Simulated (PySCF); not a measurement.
Several structures and their simulated spectra, in scrambled order.

A. SMILES C=CCP1CCC(=O)CC1
B. SMILES C[SiH2]CO/C([SiH3])=C\[SiH2]F
C. `O(C1=C[P@@](=CC)(C)C=C1)C`
D. `CCO/C(=C\[SiH2]F)[SiH2][SiH3]`

Spectrum 1. 13C{1H} NMR (computed): δ 183.6 (C), 105.9 (CH), 55.4 (CH2), -8.6 (CH3).

Spectrum 2. 13C{1H} NMR (computed): δ 179.8 (C), 122.7 (CH), 70.2 (CH2), 17.8 (CH3).

Spectrum 3. 13C{1H} NMR (computed): δ 214.8 (C), 143.2 (CH), 122.2 (CH2), 45.5 (CH2), 42.8 (CH2), 34.4 (CH2).

Spectrum 4. 13C{1H} NMR (computed): δ 176.0 (C), 148.4 (CH), 141.1 (CH), 93.3 (CH), 57.9 (CH3), 30.2 (CH), 14.2 (CH3), 13.3 (CH3).

Computed data (PySCF): GIAO PBE0/pcSseg-1 shieldings, GFN2-xTB geometry. Non-relativistic, one averaged value for each set of equivalent atoms, one computed conformer, isolated molecule.

Scale: 13C (σ = 186.93 ppm) vs TMS (reference shieldings calculated alike). Splittings of carbon signals by F and P are missing where no couplings were computed. Shifts are as computed. Against solution values, carbons near 30 ppm lie about +3 ppm off and those near 130 ppm about +5 ppm. Of 1211 compounds with measured shifts, 218 miss one by over three times the rms of a fit or turn the order of signals round; such compounds aren't used in these exercises.

Question: Which spectrum belongs to which compound?

Answer: 1–B, 2–D, 3–A, 4–C.

- Spectrum 1 (B): 4 13C signals; δC 183.6 is an alkene carbon bearing oxygen; δC 105.9 is a β carbon of an enol-ether or enamine type C=C.
- Spectrum 2 (D): 4 13C signals; δC 179.8 is an alkene carbon bearing oxygen; δC 70.2 is an sp3 CH2 bonded to O.
- Spectrum 3 (A): 6 13C signals; δC 214.8 is a ketone carbonyl carbon; δC 143.2 is an alkene CH.
- Spectrum 4 (C): 8 13C signals; δC 176.0 is an alkene carbon bearing oxygen; δC 148.4 is an alkene CH.

Time and hardware: 4 timed runs behind this (PBE0/pcSseg-1 NMR shielding; inputs of 22 to 23 atoms) needed 43 s to 1.7 min of wall time each, on one thread of Arm Neoverse N1 or Arm Neoverse V1 (where recorded). Some hosts were shared with other jobs, which can slow a run.
